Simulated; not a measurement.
P II, configuration [Ne] 3s2 3p2.

Calculated with a radial shooting solver on a logarithmic mesh with Libxc functionals: scalar-relativistic Kohn-Sham, XLYP, spin-polarised, spherical densities, finite nucleus; open shells are filled with parallel spins first; Fermi nuclear charge, rms radius 3.1889 fm.

Energy parts (Ry):
| part | energy |
|---|---|
| total | -683.74996 |
| kinetic | 685.99713 |
| electron-nucleus | -1620.10036 |
| Hartree | 296.47796 |
| exchange-correlation | -46.12469 |

Orbitals (lengths in bohr, moments of r in powers of bohr; r(max) is where P^2 peaks; r(90%) holds 90 % of the orbital's charge):
| orbital | occ. | eigenvalue (Ry) | <1/r> | r(max) | r(90%) |
|---|---|---|---|---|---|
| 1s up | 1 | -154.1243 | 14.65 | 0.06762 | 0.185 |
| 1s down | 1 | -154.1059 | 14.65 | 0.06762 | 0.185 |
| 2s up | 1 | -13.55484 | 2.822 | 0.4185 | 0.818 |
| 2s down | 1 | -13.53695 | 2.821 | 0.4187 | 0.817 |
| 2p up | 3 | -9.93438 | 2.713 | 0.3532 | 0.812 |
| 2p down | 3 | -9.90969 | 2.712 | 0.3536 | 0.812 |
| 3s up | 1 | -1.75633 | 0.7558 | 1.542 | 2.72 |
| 3s down | 1 | -1.61367 | 0.7547 | 1.532 | 2.77 |
| 3p up | 2 | -1.08472 | 0.6365 | 1.740 | 3.27 |

The highest occupied level is 3p up at -14.758 eV. The spin density at the nucleus is -0.1265 e/bohr^3 (1s -0.1650, 2s 0.1046, 3s -0.0661). The density falls to 0.001 e/bohr^3 at r = 3.83 bohr.

Empty levels of this run are not shown, since the potential may be unsettled where no density lies.

The run behind this took 0.2 s of wall time on one thread (processor not recorded).
